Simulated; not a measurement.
Values are calculated unless marked as measured or tabulated.
All-electron atom: Md14+ in [Hg] 5f6 6p1. Code: a radial shooting solver on a logarithmic mesh with Libxc functionals. Model: scalar-relativistic Kohn-Sham, r2SCAN, spin-polarised, spherical densities, finite nucleus; open shells are filled with parallel spins first (spin-orbit coupling, left out, can overturn this in heavy ions); meta-GGA in the generalised Kohn-Sham scheme; Fermi nuclear charge, rms radius 5.89 fm (estimated from 0.836 A^(1/3) + 0.57 fm).

X-ray form factor f0, the Fourier transform of the density (f0(0) = 87):

sin(theta)/lambda (1/angstrom),f0 (electrons)
0.05,86.603
0.1,85.438
0.15,83.577
0.2,81.130
0.25,78.232
0.3,75.025
0.4,68.227
0.5,61.612
0.6,55.679
0.8,46.294
1,39.558
1.25,33.295
1.5,28.282
2,20.601

The calculation behind this took 0.29 s (wall time) on one thread (processor not recorded).
